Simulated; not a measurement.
Values are calculated unless marked as measured or tabulated.
Yb V, configuration [Xe] 4f12 (the NIST ground configuration). Code: a radial shooting solver on a logarithmic mesh with Libxc functionals. Model: Dirac Kohn-Sham, XLYP, spin-unpolarised, spherical densities, point nucleus; open shells are shared between the two j in proportion to 2j + 1.

Normalised radial functions P(r) = r R(r) (large component), r in bohr:

r           4d3/2    5p1/2
0.003508   0.0006   0.0208
0.004679   0.0012   0.0301
0.006241   0.0025   0.0439
0.008324   0.0053   0.0639
0.0111     0.0109   0.0919
0.01481    0.0222   0.1290
0.01975    0.0447   0.1739
0.02634    0.0874   0.2194
0.03513    0.1639   0.2489
0.04686    0.2899   0.2344
0.0625     0.4726   0.1438
0.08269    0.6823  -0.0278
0.1103     0.8478  -0.2407
0.1471     0.8102  -0.3580
0.1962     0.4158  -0.2269
0.2617    -0.3241   0.1514
0.349     -1.1083   0.4964
0.4655    -1.4952   0.4297
0.6209    -1.3039  -0.1092
0.8281    -0.7897  -0.7413
1.104     -0.3298  -1.0283
1.473     -0.0897  -0.8608
1.965     -0.0144  -0.4770
2.621     -0.0012  -0.1708
3.495     0.0000  -0.0356
4.662     0.0000  -0.0035
6.218     0.0000  -0.0001

4d3/2: eigenvalue -238.94 eV, 1 radial node at r = 0.233 bohr, <r> = 0.550 bohr, 90 % of the charge inside 0.826 bohr. 5p1/2: eigenvalue -78.587 eV, 3 radial nodes at r = 0.0795, 0.236, 0.592 bohr, <r> = 1.28 bohr, 90 % of the charge inside 1.86 bohr.

Timing: the run behind this took 0.22 s of wall time on one thread (processor not recorded).
